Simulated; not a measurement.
Species: Ta I. Configuration: [Xe] 4f14 5d2.5 6s2 6p0.5 (fractional occupations, a model configuration).

Calculated with a radial shooting solver on a logarithmic mesh with Libxc functionals: scalar-relativistic Kohn-Sham, LDA (Slater exchange, Perdew-Zunger correlation), spin-polarised, spherical densities, finite nucleus; open shells are filled with parallel spins first (spin-orbit coupling, left out, can overturn this in heavy ions); Fermi nuclear charge, rms radius 5.3507 fm.

Energy parts (eV):
part                       energy
total                  -424308.98
kinetic                 465921.11
electron-nucleus      -1047887.98
Hartree                 165979.96
exchange-correlation     -8322.07

Orbitals (lengths in bohr, moments of r in powers of bohr):
| orbital | occ. | eigenvalue (eV) | <1/r> |
|---|---|---|---|
| 1s up | 1 | -67290.96 | 85.33 |
| 1s down | 1 | -67290.96 | 85.33 |
| 2s up | 1 | -11564.68 | 19.94 |
| 2s down | 1 | -11564.59 | 19.94 |
| 2p up | 3 | -10141.69 | 18.15 |
| 2p down | 3 | -10141.62 | 18.15 |
| 3s up | 1 | -2650.028 | 7.380 |
| 3s down | 1 | -2649.995 | 7.380 |
| 3p up | 3 | -2226.599 | 6.832 |
| 3p down | 3 | -2226.563 | 6.832 |
| 3d up | 5 | -1730.769 | 6.462 |
| 3d down | 5 | -1730.710 | 6.462 |
| 4s up | 1 | -540.9277 | 3.135 |
| 4s down | 1 | -540.8494 | 3.135 |
| 4p up | 3 | -401.9014 | 2.852 |
| 4p down | 3 | -401.8218 | 2.852 |
| 4d up | 5 | -223.7050 | 2.532 |
| 4d down | 5 | -223.6045 | 2.533 |
| 4f up | 7 | -26.6900 | 2.001 |
| 4f down | 7 | -26.4598 | 2.006 |
| 5s up | 1 | -75.1984 | 1.213 |
| 5s down | 1 | -74.3629 | 1.218 |
| 5p up | 3 | -41.6530 | 1.014 |
| 5p down | 3 | -40.5598 | 1.020 |
| 5d up | 2.5 | -5.5539 | 0.6187 |
| 5d down | 0 | -4.2324 | 0.6095 |
| 6s up | 1 | -6.7889 | 0.4018 |
| 6s down | 1 | -5.7895 | 0.3874 |
| 6p up | 0.5 | -2.1968 | 0.2794 |
| 6p down | 0 | -1.6420 | 0.2591 |
| 7s up | 0 | -0.3142 | 0.1240 |
| 7s down | 0 | -0.2087 | 0.1116 |

The highest occupied level is 6p up at -2.197 eV. The configuration is held as typed, so some empty levels lie below it. The spin density at the nucleus is -0.507 e/bohr^3 (1s -0.096, 2s -0.427, 3s 0.055, 4s 0.275, 5s -7.640, 6s 7.326).

The run behind this took 0.41 s of wall time on one thread (processor not recorded).
